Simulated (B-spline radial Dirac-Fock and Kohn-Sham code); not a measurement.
## Atomic rutherfordium: differential elastic cross section for positrons at 1.41 keV

Calculated with an atomic code on a B-spline grid, using relativistic (Dirac) partial waves in the static field of the Dirac-Fock atom, without polarisation or absorption potentials.

```
θ (°)  dσ/dΩ (Å²/sr)
    0           73.6
   10           4.60
   20          0.644
   30          0.231
   40          0.110
   50         0.0623
   60         0.0392
   70         0.0267
   80         0.0193
   90         0.0147
  100         0.0116
  110        0.00950
  120        0.00804
  130        0.00700
  140        0.00627
  150        0.00576
  160        0.00542
  170        0.00523
  180        0.00517
```

The total elastic cross section is 2.67 Å², the first transport cross section 0.221 Å² and the second, weighted with (3/2) sin²θ, 0.408 Å². The mean deflection is ⟨1 − cos θ⟩ = 0.0828, and 2.0 % of the collisions scatter beyond 90°.

Phase shifts modulo π (rad) for κ = −1 to −5: 1.186, -0.735, 0.186, 0.871, 1.382.
